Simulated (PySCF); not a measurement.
A side-by-side comparison of computed properties.

First species: C5H6OS2.
SMILES: `CC(=O)CSC=C=S`

Second species: C₅H₆NOP.
SMILES: `COc1cpccn1`

Levels: wB97X-D/def2-SVPD for dipole moment, HOMO energy, LUMO energy, HOMO–LUMO gap, static isotropic polarisability and electronic spatial extent ⟨r²⟩ about the centre of nuclear charge; TDDFT wB97X-D/def2-SVPD for lowest singlet excitation; TDA wB97X-D/def2-SVPD for lowest triplet excitation (Tamm–Dancoff); GFN2-xTB for rotational constant A and rotational constant C. Geometries: GFN2-xTB. Each structure is a single optimised conformer of the isolated species, non-relativistic unless stated. Electronic properties by PySCF.

The conformers computed, where there is a choice (atom-mapped SMILES and torsion angles):
- `[CH3:1][C:2](=[O:3])[CH2:4][S:5][CH:6]=[C:7]=[S:8]`: C1–C2–C4–S5 86°, C2–C4–S5–C6 68°, C4–S5–C6–C7 149°
- `[CH3:1][O:2][c:3]1[cH:4][p:5][cH:6][cH:7][n:8]1`: C1–O2–C3–C4 180°

Values for the first species:

| Property | Result |
| --- | --- |
| Dipole moment | 3.17 D |
| HOMO energy | -7.90 eV |
| LUMO energy | -0.82 eV |
| HOMO–LUMO gap | 7.08 eV |
| Lowest singlet excitation | 2.03 eV |
| Lowest triplet excitation (Tamm–Dancoff) | 1.72 eV |
| Static isotropic polarisability | 111.3 au |
| Electronic spatial extent ⟨r²⟩ about the centre of nuclear charge | 1948 bohr² |
| Rotational constant A | 3.780 GHz |
| Rotational constant C | 0.548 GHz |

**Question.** Estimate the same properties for the second species, and the change in each.

**Answer.** 
```
                                                         property       first      second  second less first
                                                    dipole moment      3.17 D      0.89 D            -2.28 D
                                                      HOMO energy    -7.90 eV    -8.95 eV           -1.05 eV
                                                      LUMO energy    -0.82 eV    -0.25 eV           +0.57 eV
                                                    HOMO–LUMO gap     7.08 eV     8.70 eV           +1.62 eV
                                        lowest singlet excitation     2.03 eV     4.50 eV           +2.47 eV
                         lowest triplet excitation (Tamm–Dancoff)     1.72 eV     3.54 eV           +1.82 eV
                                  static isotropic polarisability    111.3 au     92.9 au           -18.4 au
electronic spatial extent ⟨r²⟩ about the centre of nuclear charge  1948 bohr²  1131 bohr²         -817 bohr²
                                            rotational constant A   3.780 GHz   4.153 GHz         +0.373 GHz
                                            rotational constant C   0.548 GHz   0.986 GHz         +0.438 GHz
```

On the first: In atomic units the dipole is 1.25 e·bohr (1 au = 2.5417 D).

On the second: A dipole of 0.89 D is allowed in Cs, and pure rotational transitions are dipole-allowed. No computed singlet falls in the visible range (750 to 380 nm, 1.65 to 3.26 eV); S1 lies 1.24 eV above its blue end.

Cost: of two timed runs behind this (TDDFT wB97X-D/def2-SVPD; inputs of 14 atoms), the shorter took 91 s of wall time and the longer 1.9 min, on one thread (processor not recorded).
